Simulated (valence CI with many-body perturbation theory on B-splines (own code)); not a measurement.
Level structure of Ra83+

Computed by configuration interaction combined with many-body perturbation theory (CI+MBPT): three valence electrons over a frozen Dirac-Fock core [He], a basis of 11 s, 11 p, 10 d, 8 f, 5 g, 2 h functions for each j, with the one-electron correlation potential Σ1 (screened to all orders), the two-electron term Σ2, the three-electron term Σ3, Breit, model QED; selected single and double excitations, second order for the rest, scaled by the run's own slope (own B-spline code, finite nucleus).

The last digits are not significant, and no measured levels were compared; by estimate large intervals hold to a few tenths of a per cent, small ones and those within an open d or f shell to about a per cent.

Levels 136 to 180 of 216, with energies above the lowest level, (2s^2 2p1/2) J=1/2. "Leading %" is the weight of the configuration and term that name the level; weights of strongly mixed levels are sums over their largest components and can fall short. In the jj column 3d3/2^4 stands for four electrons in 3d with j = 3/2.

```csv
No.,Configuration,Term,J,E (× 10³ cm⁻¹),Leading %,Second component,Leading jj
136,2s2p4f,²G,9/2,182270,43,32 % 2s2p4f ⁴G,2s 2p1/2 4f7/2 (100 %)
137,2s2p4f,⁴D,7/2,182280,30,30 % 2s2p4f ²F,2s 2p1/2 4f7/2 (100 %)
138,2s2p4f,²D,5/2,182280,41,27 % 2s2p4f ²F,2s 2p1/2 4f7/2 (100 %)
139,2p²4p,²P°,3/2,183820,36,19 % 2p²4p ⁴D°,2p1/2^2 4p3/2 (98 %)
140,2p²4d,²D,3/2,184000,44,31 % 2p²4d ⁴F,2p1/2^2 4d3/2 (98 %)
141,2p²4d,²D,5/2,184870,38,17 % 2p²4d ⁴D,2p1/2^2 4d5/2 (98 %)
142,2p²4f,²F°,5/2,184930,42,29 % 2p²4f ⁴G°,2p1/2^2 4f5/2 (98 %)
143,2p²4f,²F°,7/2,185330,38,17 % 2p²4f ²G°,2p1/2^2 4f7/2 (98 %)
144,2p²3s,⁴P,5/2,188820,66,34 % 2p²3s ²D,2p3/2^2 3s (100 %)
145,2p²3s,²P,3/2,188940,55,34 % 2p²3s ²D,2p3/2^2 3s (100 %)
146,2p²3s,²S,1/2,189560,68,22 % 2p²3s ⁴P,2p3/2^2 3s (100 %)
147,2p²3p,⁴P°,3/2,189740,28,19 % 2p²3p ⁴S°,2p3/2^2 3p1/2 (100 %)
148,2p²3p,²D°,5/2,189750,38,26 % 2p²3p ²F°,2p3/2^2 3p1/2 (100 %)
149,2p²3p,²P°,1/2,190430,75,18 % 2p²3p ⁴D°,2p3/2^2 3p1/2 (100 %)
150,2s²5s,²S,1/2,194880,98,,2s^2 5s (98 %)
151,2s²5p,²P°,1/2,195060,98,,2s^2 5p1/2 (98 %)
152,2s²5p,²P°,3/2,196710,98,,2s^2 5p3/2 (98 %)
153,2s²5d,²D,3/2,196820,98,,2s^2 5d3/2 (98 %)
154,2s2p5s,⁴P°,1/2,196820,72,27 % 2s2p5s ²P°,2s 2p1/2 5s (100 %)
155,2s2p5p,⁴D,1/2,196990,62,22 % 2s2p5p ²P,2s 2p1/2 5p1/2 (100 %)
156,2s2p5s,⁴P°,3/2,197130,57,42 % 2s2p5s ²P°,2s 2p1/2 5s (99 %)
157,2s2p5s,²P°,1/2,197160,83,17 % 2s2p5s ⁴P°,2s 2p1/2 5s (100 %)
158,2s²5d,²D,5/2,197250,98,,2s^2 5d5/2 (98 %)
159,2s2p5p,⁴D,3/2,197290,38,35 % 2s2p5p ²D,2s 2p1/2 5p1/2 (100 %)
160,2s²5f,²F°,5/2,197310,98,,2s^2 5f5/2 (98 %)
161,2s2p5p,⁴P,1/2,197340,38,21 % 2s2p5p ²P,2s 2p1/2 5p1/2 (100 %)
162,2p²3p,⁴D°,7/2,197360,66,34 % 2p²3p ²F°,2p3/2^2 3p3/2 (100 %)
163,2p²3p,²D°,5/2,197370,52,38 % 2p²3p ⁴P°,2p3/2^2 3p3/2 (100 %)
164,2p²3p,²P°,1/2,197380,53,36 % 2p²3p ²S°,2p3/2^2 3p3/2 (100 %)
165,2s²5f,²F°,7/2,197510,98,,2s^2 5f7/2 (98 %)
166,2s²5g,²G,7/2,197520,98,,2s^2 5g7/2 (98 %)
167,2s²5g,²G,9/2,197640,98,,2s^2 5g9/2 (98 %)
168,2p²3p,²P°,3/2,197910,61,15 % 2p²3p ²D°,2p3/2^2 3p3/2 (100 %)
169,2p²3d,²F,7/2,198120,39,30 % 2p²3d ²G,2p3/2^2 3d3/2 (100 %)
170,2p²3d,²D,3/2,198130,29,27 % 2p²3d ⁴P,2p3/2^2 3d3/2 (100 %)
171,2p²3d,²F,5/2,198140,28,28 % 2p²3d ⁴D,2p3/2^2 3d3/2 (99 %)
172,2p²3d,⁴P,1/2,198180,52,22 % 2p²3d ²P,2p3/2^2 3d3/2 (100 %)
173,2p²3p,²P°,3/2,198210,62,14 % 2p²3p ²D°,2p3/2^2 3p3/2 (100 %)
174,2s2p5p,⁴P,3/2,198650,29,27 % 2s2p5p ⁴D,2s 2p1/2 5p3/2 (100 %)
175,2s2p5d,⁴F°,3/2,198740,53,16 % 2s2p5d ²D°,2s 2p1/2 5d3/2 (100 %)
176,2p²3d,²D,3/2,198840,71,13 % 2p²3d ⁴F,2p3/2^2 3d3/2 (99 %)
177,2s2p5p,²D,5/2,198960,43,40 % 2s2p5p ⁴D,2s 2p1/2 5p3/2 (100 %)
178,2s2p5p,²P,1/2,198960,45,21 % 2s2p5p ²S,2s 2p1/2 5p3/2 (100 %)
179,2s2p5p,²D,3/2,198970,37,26 % 2s2p5p ²P,2s 2p1/2 5p3/2 (100 %)
180,2s2p5d,⁴F°,5/2,199050,39,36 % 2s2p5d ²F°,2s 2p1/2 5d3/2 (99 %)
```

A run of the calculation behind this needed 1.7 min on one thread of Arm Neoverse V2. The host was shared with other jobs, which can slow a run.
